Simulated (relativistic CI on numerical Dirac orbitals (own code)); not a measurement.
## Line list: Forbidden lines, Cn CIII

These numbers are calculated, not measured: Dirac-Coulomb-Breit CI, orbitals from a KLI potential per configuration, a model potential for QED, unscaled Slater integrals (own radial code, finite nucleus).

CI space (outside the closed core 1s2): 2s2 2p6, 2s2 2p5 3s, 2s2 2p5 3p, 2s2 2p5 3d, 2s 2p6 3s, 2s2 2p5 4s, 2s 2p6 3p, 2s2 2p5 4p, 2s2 2p4 3s2, 2s2 2p5 4d, 2s2 2p5 4f, 2s 2p6 3d, 2s2 2p4 3s 3p, 2s2 2p5 5s, 2s2 2p4 3s 3d, 2s2 2p5 5p, 2s2 2p4 3p2, 2s2 2p5 5d, 2s2 2p5 5f, 2s2 2p5 5g, 2s2 2p4 3p 3d, 2s2 2p4 3d2, 2s 2p5 3s2, 2s 2p6 4s, 2s 2p6 4p, 2s 2p5 3s 3p, 2s 2p6 4d, 2s 2p6 4f, 2s 2p5 3s 3d, 2s 2p5 3p2, 2s 2p5 3p 3d, 2s 2p6 5s, 2s 2p6 5p, 2s 2p6 5d, 2s 2p6 5f, 2s 2p6 5g. Levels of other configurations are missing.

```csv
λ vac (Å),Lower,Upper,Type,A (s⁻¹),log gf
0.2982,2s2 2p6 1S_0 [1],2s 2p6 4d 1D_2 [191],E2,7.56e+13,-2.30
0.3045,2s2 2p6 1S_0 [1],2s2 2p5 4f 3F_2 [159],E2,5.69e+13,-2.40
0.3076,2s2 2p6 1S_0 [1],2s2 2p5 4p 3D_2 [132],E2,8.26e+12,-3.23
0.3601,2s2 2p6 1S_0 [1],2s 2p6 3d 1D_2 [93],E2,2.33e+14,-1.64
0.3664,2s2 2p6 1S_0 [1],2s 2p6 3d 3D_2 [90],E2,1.44e+14,-1.84
0.3749,2s2 2p6 1S_0 [1],2s2 2p5 5f 1D_2 [76],E2,7.51e+13,-2.10
0.3797,2s2 2p6 1S_0 [1],2s2 2p5 3p 3P_1 [55],M1,4.47e+12,-3.54
0.3797,2s2 2p6 1S_0 [1],2s2 2p5 3p 3D_2 [54],E2,1.56e+13,-2.77
0.4160,2s2 2p6 1S_0 [1],2s2 2p5 4f 1D_2 [43],E2,1.07e+14,-1.86
0.4232,2s2 2p6 1S_0 [1],2s2 2p5 4p 3P_2 [26],E2,5.22e+12,-3.15
0.5479,2s2 2p5 3p 3D_2 [4],2s2 2p4 3p 3d 3F°_4 [177],M2,3.00e+12,-2.92
0.5481,2s2 2p5 3p 3P_1 [5],2s2 2p4 3p 3d 3D°_3 [175],M2,3.07e+12,-3.01
0.5512,2s2 2p6 1S_0 [1],2s2 2p5 3d 1D°_2 [15],M2,4.13e+12,-3.03
0.5668,2s2 2p5 3s 3P°_2 [2],2s2 2p4 3s 3p 3P°_2 [118],E2,1.78e+13,-2.37
0.5697,2s2 2p5 3p 3P_1 [5],2s2 2p4 3p2 5D_3 [127],E2,5.98e+12,-2.69
0.5725,2s2 2p6 1S_0 [1],2s2 2p5 3p 3P_2 [8],E2,1.25e+13,-2.51
0.6596,2s2 2p5 3p 3D_3 [6],2s2 2p4 3p2 3P_1 [143],E2,9.88e+12,-2.71
0.6604,2s2 2p5 3p 3D_2 [4],2s2 2p4 3p2 3P_0 [103],E2,2.58e+13,-2.77
0.6639,2s2 2p5 3d 3F°_3 [11],2s2 2p4 3p 3d 3D°_3 [151],E2,9.13e+12,-2.37
0.6644,2s2 2p5 3d 3F°_4 [14],2s2 2p4 3p 3d 3F°_4 [177],M1,2.62e+12,-2.81
0.6645,2s2 2p5 3d 3F°_4 [14],2s2 2p4 3p 3d 3G°_5 [176],E2,1.13e+13,-2.09
0.6646,2s2 2p5 3d 3F°_4 [14],2s2 2p4 3p 3d 3D°_3 [175],E2,6.01e+12,-2.55
0.6647,2s2 2p5 3d 3F°_4 [14],2s2 2p4 3p 3d 3F°_4 [174],E2,9.53e+12,-2.25
0.6647,2s2 2p5 3p 3D_2 [4],2s2 2p4 3p2 3P_2 [102],M1,2.30e+12,-3.12
0.6647,2s2 2p5 3p 3D_2 [4],2s2 2p4 3p2 3P_2 [102],E2,1.76e+13,-2.24
0.6648,2s2 2p5 3p 3P_1 [5],2s2 2p4 3p2 3P_2 [102],E2,7.49e+12,-2.61
0.6649,2s2 2p5 3p 3D_3 [6],2s2 2p4 3p2 5D_3 [127],E2,8.74e+12,-2.39
0.6650,2s2 2p5 3d 1D°_2 [15],2s2 2p4 3p 3d 3F°_4 [177],E2,7.04e+12,-2.38
0.6652,2s2 2p5 3s 3P°_2 [2],2s2 2p4 3s 3p 3D°_3 [97],E2,1.51e+13,-2.15
0.6655,2s2 2p5 3d 3D°_3 [16],2s2 2p4 3p 3d 3F°_4 [177],E2,2.99e+12,-2.75
0.6656,2s2 2p5 3d 3D°_3 [16],2s2 2p4 3p 3d 3G°_5 [176],E2,6.13e+12,-2.35
0.6659,2s2 2p5 3p 3D_3 [6],2s2 2p4 3p2 3F_4 [122],E2,6.26e+12,-2.43
0.6665,2s2 2p5 3d 3F°_3 [11],2s2 2p4 3p 3d 3G°_4 [146],E2,1.25e+13,-2.13
0.6673,2s2 2p5 3d 3D°_2 [13],2s2 2p4 3p 3d 3G°_4 [146],E2,4.96e+12,-2.53
0.6697,2s2 2p6 1S_0 [1],2s2 2p5 3p 3P_1 [5],M1,3.05e+12,-3.21
0.6698,2s2 2p6 1S_0 [1],2s2 2p5 3p 3D_2 [4],E2,9.81e+12,-2.48
1.1108,2s2 2p5 3d 3F°_3 [11],2s2 2p5 5g 3H°_5 [78],E2,1.22e+13,-1.60
1.1229,2s2 2p5 3d 3F°_4 [14],2s2 2p5 3d 3F°_3 [87],M1,6.44e+12,-2.07
1.1244,2s2 2p5 4p 3D_3 [24],2s2 2p5 4p 3D_2 [132],M1,6.98e+12,-2.18
1.1246,2s2 2p5 3d 3F°_3 [11],2s2 2p5 3d 3F°_2 [64],M1,6.99e+12,-2.18
1.1248,2s2 2p5 3p 3D_3 [6],2s2 2p5 3p 3D_2 [54],M1,6.99e+12,-2.18
1.1256,2s2 2p5 3s 3P°_2 [2],2s2 2p5 3s 3P°_1 [23],M1,8.29e+12,-2.33
1.1283,2s2 2p5 3p 3D_2 [4],2s2 2p5 3p 3D_1 [32],M1,8.23e+12,-2.33
1.1671,2s2 2p5 3d 3F°_4 [14],2s2 2p5 5g 3H°_6 [82],E2,1.31e+13,-1.46
1.1704,2s2 2p5 3d 3D°_3 [16],2s2 2p5 5g 3G°_5 [85],E2,1.09e+13,-1.61
```

Terms are leading LS components. Brackets give the number of a level in order of energy, since labels repeat. The list gives strong lines, with weight on those to low levels, among the lowest 195 of 838 levels, so that lines to higher ones, which can be the strongest, are missing. Levels whose partners in the same complex of configurations lie outside the list can be far off, and so can their lines. Rates are taken at the computed energies, electric ones in the length gauge.

At this charge energies of transitions that change n are usually good to better than 1 %, and those within a shell (Δn = 0) to a few per cent.

LS names give the leading component of a level, which can be under half, so a name can repeat, a term be missing and a line seem to break the LS rules.

Cost: the calculation behind this took 2.2 s of wall time on one thread (processor not recorded).
